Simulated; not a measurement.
Results of a calculation; reference values are marked as such.
Ca12+, configuration 1s1.5 2s2 2p4.5 (fractional occupations, a model configuration).

Code: a radial shooting solver on a logarithmic mesh with Libxc functionals. Model: non-relativistic Kohn-Sham, PBE, spin-unpolarised, spherical densities, point nucleus.

Energy parts (hartree):
total: -526.52071
kinetic: 526.22343
electron-nucleus: -1143.80555
Hartree: 113.85133
exchange-correlation: -22.78993

Orbitals (lengths in bohr, moments of r in powers of bohr):
| orbital | occ. | eigenvalue (hartree) | <r^2> | <r^4> |
|---|---|---|---|---|
| 1s | 1.5 | -163.1437 | 0.007870 | 0.0001579 |
| 2s | 2 | -28.44858 | 0.1394 | 0.03322 |
| 2p | 4.5 | -26.14446 | 0.1104 | 0.02411 |

The highest occupied level is 2p at -711.43 eV. The density falls to 0.001 e/bohr^3 at r = 1.09 bohr. Summed over all electrons, <r^2> = 0.7873 bohr^2, which gives a Langevin (diamagnetic) susceptibility term of -0.624 x 10^-6 cm^3/mol. The electron density at the nucleus is 4173 e/bohr^3.

The run behind this took 0.03 s of wall time on one thread (processor not recorded).
